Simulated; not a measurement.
Values are calculated unless marked as measured or tabulated.
Ionisation ladder of europium, from Eu I to Eu XXII. Each ion is in the ground configuration listed by NIST, and IE = E(next ion) - E(this ion). Level of theory: non-relativistic Kohn-Sham, TPSS, spin-polarised, spherical densities, point nucleus; open shells are filled with parallel spins first (spin-orbit coupling, left out, can overturn this in heavy ions); meta-GGA in the generalised Kohn-Sham scheme; relativity is left out, which matters for an element this heavy (a radial shooting solver on a logarithmic mesh with Libxc functionals).

species           configuration  E (hartree)  IE, Delta-SCF (eV)  IE, NIST (eV)       kind  error (eV)
Eu I               [Xe] 4f7 6s2  -10426.5015               5.228          5.670       exp.      -0.443
Eu II              [Xe] 4f7 6s1  -10426.3093              10.536          11.24  semi-emp.      -0.704
Eu III                 [Xe] 4f7  -10425.9221              29.501          24.84  semi-emp.      +4.661
Eu IV                  [Xe] 4f6  -10424.8380              48.742           42.9  semi-emp.      +5.802
Eu V                   [Xe] 4f5  -10423.0467              70.978              -                      -
Eu VI     [Kr] 4d10 4f5 5s2 5p5  -10420.4384              84.511             89     theory      -4.489
Eu VII    [Kr] 4d10 4f5 5s2 5p4  -10417.3326              98.097            105     theory      -6.903
Eu VIII   [Kr] 4d10 4f5 5s2 5p3  -10413.7276              118.75            120     theory        -1.2
Eu IX     [Kr] 4d10 4f5 5s2 5p2  -10409.3636              133.95            144     theory       -10.1
Eu X      [Kr] 4d10 4f5 5s2 5p1  -10404.4411              149.22            161     theory       -11.8
Eu XI         [Kr] 4d10 4f5 5s2  -10398.9575              179.01            183     theory        -4.0
Eu XII        [Kr] 4d10 4f4 5s2  -10392.3789              207.49            213     theory        -5.5
Eu XIII       [Kr] 4d10 4f3 5s2  -10384.7537              237.37            243     theory        -5.6
Eu XIV        [Kr] 4d10 4f2 5s2  -10376.0304              248.54            263     theory       -14.5
Eu XV         [Kr] 4d10 4f2 5s1  -10366.8968              269.66            281     theory       -11.3
Eu XVI            [Kr] 4d10 4f2  -10356.9871              315.16            311     theory        +4.2
Eu XVII           [Kr] 4d10 4f1  -10345.4052              348.93          344.4  semi-emp.        +4.5
Eu XVIII              [Kr] 4d10  -10332.5821              523.82            518     theory        +5.8
Eu XIX                 [Kr] 4d9  -10313.3320              559.65            553     theory        +6.6
Eu XX                  [Kr] 4d8  -10292.7652              595.98            590     theory        +6.0
Eu XXI                 [Kr] 4d7  -10270.8633              632.77            630     theory        +2.8
Eu XXII                [Kr] 4d6  -10247.6093              669.96            667     theory        +3.0

Reference values: NIST Atomic Spectra Database (exp. = measured, semi-emp. = semi-empirical, theory = theoretical value adopted there). Errors are taken from the NIST values before rounding. The ionisation energy per charge of the ion left behind rises most, in proportion, at Eu III ([Xe] 4f7), from 5.268 to 9.834 eV. Against the entries that are not theoretical the mean signed error is +3.9 % and the largest +18.8 %. Relativity is left out here, which matters for elements this heavy. Open shells are spherical and high-spin; term and fine-structure splittings are not resolved. No tabulated value is given for the 4+ ions of Nd, Pm and Eu to Yb, where it belongs to another shell than the one emptied here.

Cost: 23 timed runs behind this took 0.14 to 6.1 s of wall time each (median 0.19 s), on one thread (processor not recorded).
